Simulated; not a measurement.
Reactions of C$_{2}$H$_{5}$ClOZn (`CC[O][Zn][Cl]`).

Isolated molecules relaxed with PBE0-D4/def2-TZVP; ΔE leaves out vibrations. CCSD(T)/CBS adds triple-zeta CCSD(T) − MP2 to the extrapolated MP2 energy (def2 sets, frozen cores). This one scheme is used for every species. Functionals use def2-TZVPP. Elements past krypton have def2 core potentials. For In outer-core shells are correlated without core-valence functions, which leaves a few kJ/mol of doubt a bond. Scalar relativity is left out up to krypton. Each species was taken in one conformer, which may not be the lowest.

| reaction | MP2/CBS(def2) (kcal/mol) | ωB97X-V (kcal/mol) | PBE0-D4 (kcal/mol) | CCSD(T)/CBS(def2) (kcal/mol) |
| --- | --- | --- | --- | --- |
| `CC[O][Zn][Cl]` + `[NH2][InH][Cl]` → `[CH3][In]([NH2])[Cl]` + `C[O][Zn][Cl]` | -5.8 | -2.6 | -3.1 | -4.4 |
| `CC[O][Zn][Cl]` + CH₃SH → `C[S][Zn][Cl]` + ethanol | -13.6 | -12.7 | -15.2 | -13.2 |
| `CC[O][Zn][Cl]` + H–F → `[F][Zn][Cl]` + ethanol | -7.0 | -9.6 | -8.5 | -8.2 |
| `CC[O][Zn][Cl]` + `C[NH][Al]([OH])[OH]` → `C[N](C)[Al]([OH])[OH]` + `C[O][Zn][Cl]` | 10.9 | 9.9 | 9.9 | 10.7 |

Largest T1 diagnostic: 0.016, for `[F][Zn][Cl]`.

Wall times of runs on species here (2 to 14 atoms): PBE0-D4/def2-TZVPP single point (11 runs), 0.15 to 4.8 s each; PBE0-D4/def2-TZVP vibrational analysis (10 runs), 1.2 s to 3.3 min each. They ran on 2 to 4 threads of various AMD EPYC, Arm Neoverse and Intel Xeon processors (where recorded). Some hosts were shared, and the program was a development build.
